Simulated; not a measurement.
Cu(AsH3)(vinyl) (C2H6AsCu), relaxed as a triplet with UKS PBE0-D4/def2-SVP, starting from the PBE0-D4/def2-SVP geometry of the neutral singlet. Force threshold 0.02 eV/Å.

The relaxation made no stability test and no search for a lower SCF solution. At PBE0-D4/def2-SVP a singlet of charge 0 lies 2.53 eV below the triplet, each at its own geometry.

Start:

```xyz
10

Cu   -0.1829   -0.2592   -0.1720
As   -2.4947   -0.0681   -0.0982
H    -3.2275   -0.1870    1.2192
H    -3.3691   -1.0263   -0.8752
H    -3.1682    1.2038   -0.5624
C     1.7141   -0.4214   -0.2328
C     2.5911    0.4263    0.3294
H     2.1769   -1.2707   -0.7639
H     2.2792    1.3164    0.8920
H     3.6811    0.2860    0.2639
```

```
step   energy (eV)  largest force component (eV/Å)  SCF passes
   1  -107616.7614                           1.087          29
   2  -107616.9174                           0.547          38
   3  -107617.0177                           0.671          36
   4  -107617.2967                           1.152          39
   5  -107617.5332                           0.878          38
   6  -107617.7715                           0.486          34
   7  -107617.9004                           0.252          33
   8  -107617.9410                           0.680          32
   9  -107617.9712                           0.730          31
  10  -107618.0171                           0.514          32
  11  -107618.0677                           0.298          28
  13  -107618.1329                           0.075          31
  15  -107618.1543                           0.215          29
  17  -107618.1640                           0.169          27
  19  -107618.1766                           0.261          28
  21  -107618.1924                           0.198          27
  23  -107618.2022                           0.160          27
  25  -107618.2065                           0.089          31
  27  -107618.2079                           0.038          26
  29  -107618.2088                           0.033          33
  31  -107618.2091                           0.014          20
```

Force components are those of the run's own axes.

End:

```xyz
10

Cu    0.082    0.700   -1.803
As   -1.707    0.153   -0.257
H    -1.491    0.646    1.160
H    -1.965   -1.308    0.062
H    -3.169    0.564   -0.377
C     1.114   -0.359   -0.498
C     1.748    0.173    0.550
H     1.314   -1.387   -0.839
H     1.539    1.189    0.909
H     2.535   -0.369    1.093
```

By distances, no bond broke or formed. The bond that changes most is Cu1–As2, from 2.32 to 2.43 Å (atoms count from 1).

No frequencies were taken in this run, so the end may be a saddle point.

Run time 95 s (4 threads of Arm Neoverse V2 on a shared host).
